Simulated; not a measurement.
Two members of one family (Series CdMeX), computed with an electronic-structure code in the gas phase; def2 core potentials for Cd, no spin–orbit coupling. The two geometries come from different levels. Binding counts from free atoms in the multiplicity of their measured ground term, without zero-point energy. A dash marks a value that wasn't run or was left out as unsound. The structures are stationary points that may keep the symmetry of their start. Remarks come from the PBE and PBE0 runs and from stability tests at other levels; not every state was tested. HOMO above LUMO (over both spins in singlets and doublets, within one spin in higher multiplets; at PBE or PBE0), or a gap under 0.15 eV within one spin, warns that the state may not be the lowest or that an electron is smeared out.

First: CdMe(CCH) (singlet, charge 0, PBE0-D4/def2-SVP geometry).

```xyz
8

Cd    0.009   -0.009   -0.010
C     0.913   -1.282   -1.408
H     0.773   -0.900   -2.430
H     0.476   -2.291   -1.355
H     1.993   -1.365   -1.216
C    -0.879    1.238    1.358
C    -1.409    1.978    2.172
H    -1.876    2.631    2.889
```

```json
{"level": "PBE-D4/def2-TZVP", "HOMO (eV)": "-6.48", "LUMO (eV)": "-1.31", "gap (eV)": "5.18", "vertical IE (eV)": "9.53", "vertical triplet (eV)": "4.93", "binding per atom (eV)": "3.83"}
{"level": "revPBE-D4/def2-TZVP", "HOMO (eV)": "-6.40", "LUMO (eV)": "-1.20", "gap (eV)": "5.20", "vertical IE (eV)": "–", "vertical triplet (eV)": "–", "binding per atom (eV)": "3.73"}
{"level": "r2SCAN-D4/def2-TZVP", "HOMO (eV)": "-6.69", "LUMO (eV)": "-1.03", "gap (eV)": "5.66", "vertical IE (eV)": "9.55", "vertical triplet (eV)": "4.73", "binding per atom (eV)": "3.75"}
{"level": "B97M-V/def2-TZVP", "HOMO (eV)": "-6.62", "LUMO (eV)": "-1.23", "gap (eV)": "5.39", "vertical IE (eV)": "–", "vertical triplet (eV)": "–", "binding per atom (eV)": "3.71"}
{"level": "PBE0-D4/def2-SVP", "HOMO (eV)": "-7.59", "LUMO (eV)": "-0.49", "gap (eV)": "7.09", "vertical IE (eV)": "–", "vertical triplet (eV)": "–", "binding per atom (eV)": "3.79"}
```

Metal–donor distances: 2 × C 2.05 to 2.10 Å. Remarks: gap within one spin near zero at PBE or PBE0 (+1 doublet).

Second: CdMe(NH2) (singlet, charge 0, PBE-D4/def2-TZVP geometry).

```xyz
8

Cd   -0.308    0.088   -0.078
C     1.720   -0.216    0.408
H     1.903   -1.278    0.613
H     1.986    0.372    1.296
H     2.356    0.102   -0.430
N    -2.233    0.566   -0.551
H    -2.891    0.247    0.165
H    -2.532    0.118   -1.422
```

Estimate how these quantities change from the first to the second (second minus first).


| level | Δ HOMO (eV) | Δ LUMO (eV) | Δ gap (eV) | Δ vertical IE (eV) | Δ vertical triplet (eV) | Δ binding per atom (eV) |
| --- | --- | --- | --- | --- | --- | --- |
| PBE-D4/def2-TZVP | 1.25 | 0.27 | -0.98 | -0.93 | -0.66 | -0.68 |
| revPBE-D4/def2-TZVP | 1.25 | 0.25 | -1.00 | – | – | -0.66 |
| r2SCAN-D4/def2-TZVP | 1.23 | 0.33 | -0.90 | -1.04 | -0.50 | -0.66 |
| B97M-V/def2-TZVP | 1.13 | 0.21 | -0.92 | – | – | -0.64 |
| PBE0-D4/def2-SVP | 1.31 | 0.44 | -0.88 | – | – | -0.70 |

Metal–donor distances: 1 × C 2.11 Å, 1 × N 2.04 Å.

Cost: 22 timed runs behind this (inputs of 8 atoms) took 0.65 to 29 s of wall time each (median 3.1 s), on 4 threads of AMD EPYC 7B13 or Intel Xeon at 2.5 GHz. For example: PBE0-D4/def2-SVP single point (2 runs), 0.65 to 1.5 s each; revPBE-D4/def2-TZVP single point (2 runs), 0.9 to 2 s each; PBE-D4/def2-TZVP single point (6 runs), 0.95 to 15 s each; B97M-V/def2-TZVP single point (2 runs), 3.2 to 6 s each; PBE0-D4/def2-SVP relaxation, 8 s; PBE-D4/def2-TZVP relaxation, 13 s. Launch command: `dft run in.yaml --threads 4 --pin off --events-out ev --progress --plain --max-ram 3916MiB`. The times give a sense of scale, and aren't a controlled comparison. The hosts were shared with other jobs. The program was a development build.
